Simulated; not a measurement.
Calculated with an electronic-structure code (gas phase, PBE0-D4/def2-TZVP geometries, no zero-point term in ΔE). CCSD(T)/CBS adds triple-zeta CCSD(T) − MP2 to the extrapolated MP2 energy (def2 sets, frozen cores). DFT in def2-TZVPP. def2 core potentials past Kr. For In outer-core shells are correlated without core-valence functions, which leaves a few kJ/mol of doubt a bond. One conformer a species, not always the lowest.

Consider the substitution at a C–O bond: `C[O][In]([OH])[O]C(C)C` + `C[O][In]([OH])[SH]` → `C[O][In]([SH])[O]C(C)C` + `C[O][In]([OH])[OH]`.

(1) Is it downhill or uphill in electronic energy at CCSD(T)/CBS, and by how much? (An estimate is asked.)

(2) What do these levels give: PBE-D4, PBE0-D4, PBE, PBE0, HF/CBS(def2), MP2/CBS(def2)? (An estimate is asked.)

Largest T1 diagnostic among the species: 0.017.

Results:

(1) The program gave: Nearly level: ΔE = +1.1 kJ/mol.

(2) The program gave: PBE-D4 1.1, PBE0-D4 0.5, PBE 2.2, PBE0 1.7, HF/CBS(def2) 0.7, MP2/CBS(def2) 0.5 kJ/mol.

Wall-clock times of runs on species here: PBE0-D4/def2-TZVP relaxation (4 runs), 35 s to 2.2 min each. They ran on one NVIDIA H100 GPU, with 2 to 4 threads of AMD EPYC 7R13 (where recorded). Some shared hosts and GPUs; development build.
